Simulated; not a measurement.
## Worked example: SiH2(CH3)2 + C2H3IO → SiH(CH3)2I + C2H4O

Species: SiH2(CH3)2, singlet; C2H3IO (acetyl iodide) `CC(=O)I`, singlet; SiH(CH3)2I, singlet; C2H4O (acetaldehyde) `CC=O`, singlet. The partners trade H for I: Si–H and C–I bonds give way to Si–I and C–H.

Shapes, held fixed at every level: PBE0-D4/def2-TZVP. Programs: an electronic-structure code. The zero-point and thermal change to 298 K, harmonic and unscaled (PBE0-D4/def2-TZVP), is +6.8 kJ/mol.

At CCSD(T)/def2-TZVPP; 1 Eh = 2625.50 kJ/mol:

```
   species  energy (Eh)
SiH2(CH3)2  -369.945610
    C2H3IO  -450.145501
SiH(CH3)2I  -666.538225
     C2H4O  -153.590455
```

Q: Work out ΔH(298 K) of the reaction at this level.

A: 
1. Products less reactants: (-666.538225) + (-153.590455) − [(-369.945610) + (-450.145501)] = -0.037569 Eh = -98.6 kJ/mol.
2. With the thermal change: -98.6 + (+6.8) = -91.8 kJ/mol.

Other levels give -116.7 (HF/def2-TZVPP) to -75.6 kJ/mol (PBE-D4/def2-TZVPP). No measured value is set beside it here. For atoms past krypton def2 sets carry core potentials with scalar relativity. Outer-core shells of I are correlated, in sets that cover them unevenly.

Timing: 28 timed runs behind this (inputs of 7 to 11 atoms) needed 0.55 s to 3.8 min of wall time each (median 5.1 s), on 2 to 4 threads of Arm Neoverse V1 or Arm Neoverse V2 (where recorded). Some hosts were shared with other jobs. The program was a development build.
